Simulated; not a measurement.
Pu76+, 18 electrons, occupied as [Ar].

All-electron calculation, non-relativistic Kohn-Sham, TPSS, spin-polarised, spherical densities, point nucleus; meta-GGA in the generalised Kohn-Sham scheme; relativity is left out, which matters for an element this heavy. Program: a radial shooting solver on a logarithmic mesh with Libxc functionals.

Energy parts (eV):
part                       energy
total                  -543304.01
kinetic                 543279.75
electron-nucleus      -1129490.49
Hartree                  48598.31
exchange-correlation     -5691.58

Orbitals (lengths in bohr, moments of r in powers of bohr; <r^-3> diverges for s and p1/2; r(max) is where P^2 peaks):
orbital,occ.,eigenvalue (eV),r(max),<r>,<1/r>,<r^-3>
1s,2,-111627.0,0.01068,0.01608,93.46,-
2s,2,-24612.73,0.05746,0.06658,22.41,-
2p,6,-24095.13,0.04446,0.05613,22.39,30590
3s,2,-10092.55,0.1493,0.1563,9.468,-
3p,6,-9883.481,0.1392,0.1471,9.420,8081

The highest occupied level is 3p at -9883.5 eV. The density falls to 0.001 e/bohr^3 at r = 0.47 bohr. Summed over all electrons, <r^2> = 0.2389 bohr^2, which gives a Langevin (diamagnetic) susceptibility term of -0.189 x 10^-6 cm^3/mol. The electron density at the nucleus is 5.989e+05 e/bohr^3. Virial ratio -V/T = 2.00004. For comparison, the ionisation energy in NIST's Atomic Spectra Database is 10230 eV (theoretical). In exact Kohn-Sham theory the highest level is minus the ionisation energy; the functional's error, spin-orbit coupling or QED terms that a run lacks, the filling of open shells and the uncertainty of a tabulated value can all part the two.

The calculation behind this took 0.08 s of wall time on one thread (processor not recorded).
